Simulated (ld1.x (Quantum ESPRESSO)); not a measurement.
**BLYP PAW dataset for Rb (Z = 37), scalar-relativistic all-electron reference.**

ld1.x (Quantum ESPRESSO) 7.5 was run on this input:

```
&input
   title='Rb', zed=37., rel=1, dft='BLYP', iswitch=3,
   config='[Kr] 4d-2 5s0.75 5p0.25',
   nld=3, rlderiv=3.30, eminld=-4.0, emaxld=5.0, deld=0.02
 /
 &inputp
   pseudotype=3, lpaw=.true., tm=.true., lloc=-1, rcloc=2.50,
   nlcc=.true., rcore=1.60,
   which_augfun='BESSEL', rmatch_augfun=2.25,
   file_pseudopw='Rb.UPF', file_wfcaegen='ae.wfc', file_wfcncgen='nc.wfc', file_beta='beta', file_chi='chi', file_wfcusgen='us.wfc'
 /
6
4S  1  0   2.00   0.00  2.20  2.75  0.0
5S  2  0   0.75   0.00  2.20  2.75  0.0
4P  2  1   6.00   0.00  2.60  3.05  0.0
5P  3  1   0.25   0.00  2.60  3.05  0.0
4D  3  2  -2.00   0.05  2.60  2.90  0.0
4D  3  2  -2.00   0.40  2.60  2.90  0.0
 &test
   configts(1)='4s2 4p6 5s0.75 5p0.25'
 /
```

Command:

```bash
ld1.x < Rb.in > Rb.out
```

Resulting log (shortened: banner, matrices, multipoles, cross overlaps and the repeated all-electron block are left out):

```
Program LD1 v.7.5
     --------------------------- All-electron run ----------------------------

     Rb
     scalar relativistic calculation

     atomic number is 37.00
     dft =BLYP   lsd =0 sic =0 latt =0  beta=0.20 tr2=1.0E-14
     Exchange-correlation= BLYP
                           (   1   3   1   3   0   0   0)
     mesh =1219 r(mesh) = 100.89517 a.u. xmin = -7.00 dx = 0.01250
     1 Ry =  13.60569312 eV, c = 137.03599908

     n l     nl                  e(Ry)          e(Ha)          e(eV)
     1 0     1S 1( 2.00)     -1105.2270      -552.6135    -15037.3789
     2 0     2S 1( 2.00)      -147.6476       -73.8238     -2008.8478
     2 1     2P 1( 6.00)      -130.9103       -65.4551     -1781.1253
     3 0     3S 1( 2.00)       -21.8980       -10.9490      -297.9377
     3 1     3P 1( 6.00)       -16.5326        -8.2663      -224.9370
     4 0     4S 1( 2.00)        -2.3554        -1.1777       -32.0464
     4 1     4P 1( 6.00)        -1.1822        -0.5911       -16.0844
     3 2     3D 1(10.00)        -7.6544        -3.8272      -104.1440
     5 0     5S 1( 0.75)        -0.1744        -0.0872        -2.3732
     5 1     5P 1( 0.25)        -0.0590        -0.0295        -0.8029

     final scf error:  5.9E-15 reached in  37 iterations

     Etot =   -5963.301775 Ry,   -2981.650887 Ha,  -81134.853945 eV

     Ekin =    6107.700800 Ry,    3053.850400 Ha,   83099.502766 eV
     Encl =  -14369.656021 Ry,   -7184.828010 Ha, -195509.130103 eV
     Eh   =    2500.895192 Ry,    1250.447596 Ha,   34026.412509 eV
     Exc  =    -202.241745 Ry,    -101.120872 Ha,   -2751.639118 eV

     normalization and overlap integrals

     s(1S/1S) =  1.000000  <r> =   0.0403  <r2> =    0.0022  r(max) =   0.0264
     s(2S/2S) =  1.000000  <r> =   0.1779  <r2> =    0.0373  r(max) =   0.1498
     s(2P/2P) =  1.000000  <r> =   0.1551  <r2> =    0.0294  r(max) =   0.1196
     s(3S/3S) =  1.000000  <r> =   0.5108  <r2> =    0.2997  r(max) =   0.4500
     s(3P/3P) =  1.000000  <r> =   0.5189  <r2> =    0.3148  r(max) =   0.4444
     s(4S/4S) =  1.000000  <r> =   1.4533  <r2> =    2.4122  r(max) =   1.2543
     s(4P/4P) =  1.000000  <r> =   1.7292  <r2> =    3.4811  r(max) =   1.4213
     s(3D/3D) =  1.000000  <r> =   0.5255  <r2> =    0.3385  r(max) =   0.3922
     s(5S/5S) =  1.000000  <r> =   5.1005  <r2> =   30.0371  r(max) =   4.1644
     s(5P/5P) =  1.000000  <r> =   7.7555  <r2> =   70.4643  r(max) =   6.2126

     ------------------------ End of All-electron run ------------------------

     --------------------- Generating PAW atomic setup --------------------

      Generating local potential from pseudized AE potential:
      Matching radius rcloc =   2.5000

      Local pseudo, rcloc= 2.494 Estimated cut-off energy=     3.97 Ry

      Computing core charge for nlcc:

       r > 1.61 : true rho core
       r < 1.61 : rho core = a sin(br)/r    a=   0.26  b=   1.77

      Integrated core pseudo-charge :   0.28
      Wfc-us  4S rcutus= 2.757  Estimated cut-off energy=     7.40 Ry
      Wfc-us  5S rcutus= 2.757  Estimated cut-off energy=    15.22 Ry
      Wfc-us  4P rcutus= 3.047  Estimated cut-off energy=     9.20 Ry
      Wfc-us  5P rcutus= 3.047  Estimated cut-off energy=    17.35 Ry
      Wfc-us  4D rcutus= 2.898  Estimated cut-off energy=    13.09 Ry
      Wfc-us  4D rcutus= 2.898  Estimated cut-off energy=    14.03 Ry

     Required augmentation: BESSEL   radius:    2.250000
     Suggested rho cutoff for augmentation:  19.49 Ry

     Estimated PAW energy = -240.748657 Ryd

     ------------------- End of pseudopotential generation -------------------

     Computing logarithmic derivative in   3.30472
     Message from routine run_pseudo:
     Warning: convergence not achieved
     Computing logarithmic derivative in   3.30472
     Computing the partial wave expansion
     R is outside the sphere for l=    0 j= 0.00
     R is outside the sphere for l=    0 j= 0.00
     R is outside the sphere for l=    1 j= 0.00
     R is outside the sphere for l=    1 j= 0.00
     R is outside the sphere for l=    2 j= 0.00
     R is outside the sphere for l=    2 j= 0.00

     ---------------------- Testing the pseudopotential ----------------------

     Rb
     scalar relativistic calculation

     atomic number is 37.00   valence charge is  9.00
     dft = SLA  LYP  B88  BLYP   lsd =0 sic =0 latt =0  beta=0.20 tr2=1.0E-14
     mesh =1219 r(mesh) = 100.89517 xmin = -7.00 dx = 0.01250

     n l     nl             e AE (Ry)        e PS (Ry)    De AE-PS (Ry)
     1 0     4S   1( 2.00)       -2.35537       -2.35535       -0.00002
     2 1     4P   1( 6.00)       -1.18218       -1.18217       -0.00001
     2 0     5S   1( 0.75)       -0.17443       -0.17443       -0.00000
     3 1     5P   1( 0.25)       -0.05901       -0.05901       -0.00000

     eps = 5.6E-12  iter =201

     Etot =   -5963.301775 Ry,   -2981.650887 Ha,  -81134.853945 eV
     Etotps =  -240.748645 Ry,    -120.374322 Ha,   -3275.552178 eV

     Ekin =      75.865547 Ry,      37.932774 Ha,    1032.203354 eV
     Encl =    -152.764235 Ry,     -76.382118 Ha,   -2078.463307 eV
     Ehrt =      38.391834 Ry,      19.195917 Ha,     522.347512 eV
     Ecxc =    -202.241790 Ry,    -101.120895 Ha,   -2751.639736 eV
     (Ecc =      -0.128731 Ry,      -0.064366 Ha,      -1.751479 eV)

     ---------------------- End of pseudopotential test ----------------------
```

The ghost test of this file was not conclusive. Its overlap operator is not positive definite in a basis up to 400 Ry (lowest eigenvalue s -0.03, p -1.43), so the file is unfit for use: the generalised eigenproblem breaks down once the basis is large enough, and its test numbers describe a broken file.

Generation and configuration tests took about 7.8 s on one core of a shared server CPU.

Transferability test of the new file with ld1.x, input:

```
&input
   title='Rb', zed=37., rel=1, dft='BLYP', iswitch=2,
   config='[Kr] 4d-2 5s0.75 5p0.25'
 /
 &test
   file_pseudo='Rb.UPF', nconf=7,
   configts(1)='4s2 4p6 5s0.75 5p0.25',
   configts(2)='4s2 4p6 5s1 5p0',
   configts(3)='4s2 4p6 5s0 5p0',
   configts(4)='4s2 4p6 5s0.5 5p0',
   configts(5)='4s2 4p6 5s0 5p1',
   configts(6)='4s1 4p6 5s1 5p0',
   configts(7)='4s2 4p5 5s1 5p0'
 /
```

```bash
ld1.x < Rb.test.in > Rb.test.out
```

Pseudopotential blocks of its output, shortened (energy terms left out; the distinct warnings before each block abridged to one line each):

```
     Warning: convergence not achieved
     ---------------------- Testing the pseudopotential ----------------------

     n l     nl             e AE (Ry)        e PS (Ry)    De AE-PS (Ry)
     1 0     4S   1( 2.00)       -2.35537       -2.35535       -0.00002
     2 1     4P   1( 6.00)       -1.18218       -1.18217       -0.00001
     2 0     5S   1( 0.75)       -0.17443       -0.17443       -0.00000
     3 1     5P   1( 0.25)       -0.05901       -0.05901       -0.00000

     eps = 2.2E-12  iter =201

     Etot =   -5963.301775 Ry,   -2981.650887 Ha,  -81134.853944 eV
     Etotps =  -240.748645 Ry,    -120.374322 Ha,   -3275.552178 eV

     ---------------------- End of pseudopotential test ----------------------

          Warning: convergence not achieved
     ---------------------- Testing the pseudopotential ----------------------

     n l     nl             e AE (Ry)        e PS (Ry)    De AE-PS (Ry)
     1 0     4S   1( 2.00)       -2.32700       -2.32600       -0.00100
     2 1     4P   1( 6.00)       -1.15431       -1.15340       -0.00091
     2 0     5S   1( 1.00)       -0.15924       -0.15934        0.00010
     3 1     5P   1( 0.00)       -0.04725       -0.04713       -0.00012

     eps = 1.1E-11  iter =201

     Etot =   -5963.330171 Ry,   -2981.665085 Ha,  -81135.240294 eV
     Etotps =  -240.777074 Ry,    -120.388537 Ha,   -3275.938979 eV
     dEtot_ae =      -0.028396 Ry
     dEtot_ps =      -0.028429 Ry,   Delta E=       0.000033 Ry

     ---------------------- End of pseudopotential test ----------------------

          Warning: convergence not achieved
     ---------------------- Testing the pseudopotential ----------------------

     n l     nl             e AE (Ry)        e PS (Ry)    De AE-PS (Ry)
     1 0     4S   1( 2.00)       -2.75516       -2.75638        0.00122
     2 1     4P   1( 6.00)       -1.57843       -1.57962        0.00119
     2 0     5S   1( 0.00)       -0.46008       -0.45901       -0.00107
     3 1     5P   1( 0.00)       -0.27940       -0.28565        0.00625  !

     eps = 2.4E-11  iter =201

     Etot =   -5963.021898 Ry,   -2981.510949 Ha,  -81131.046027 eV
     Etotps =  -240.468973 Ry,    -120.234486 Ha,   -3271.747047 eV
     dEtot_ae =       0.279877 Ry
     dEtot_ps =       0.279672 Ry,   Delta E=       0.000205 Ry

     ---------------------- End of pseudopotential test ----------------------

          Warning: convergence not achieved
     ---------------------- Testing the pseudopotential ----------------------

     n l     nl             e AE (Ry)        e PS (Ry)    De AE-PS (Ry)
     1 0     4S   1( 2.00)       -2.52637       -2.52659        0.00022
     2 1     4P   1( 6.00)       -1.35221       -1.35240        0.00019
     2 0     5S   1( 0.50)       -0.30660       -0.30655       -0.00005
     3 1     5P   1( 0.00)       -0.16427       -0.16458        0.00031

     eps = 5.8E-12  iter =201

     Etot =   -5963.214391 Ry,   -2981.607195 Ha,  -81133.665024 eV
     Etotps =  -240.661260 Ry,    -120.330630 Ha,   -3274.363250 eV
     dEtot_ae =       0.087384 Ry
     dEtot_ps =       0.087385 Ry,   Delta E=      -0.000001 Ry

     ---------------------- End of pseudopotential test ----------------------

          Warning: convergence not achieved
     ---------------------- Testing the pseudopotential ----------------------

     n l     nl             e AE (Ry)        e PS (Ry)    De AE-PS (Ry)
     1 0     4S   1( 2.00)       -2.43387       -2.42794       -0.00592  !
     2 1     4P   1( 6.00)       -1.25900       -1.25401       -0.00499
     2 0     5S   1( 0.00)       -0.21364       -0.21016       -0.00348
     3 1     5P   1( 1.00)       -0.08764       -0.08730       -0.00035

     eps = 7.7E-12  iter =201

     Etot =   -5963.211034 Ry,   -2981.605517 Ha,  -81133.619350 eV
     Etotps =  -240.658795 Ry,    -120.329398 Ha,   -3274.329714 eV
     dEtot_ae =       0.090741 Ry
     dEtot_ps =       0.089849 Ry,   Delta E=       0.000892 Ry

     ---------------------- End of pseudopotential test ----------------------
```

The test run then stopped with an error in new_paw_hamiltonian: “negative rho”.
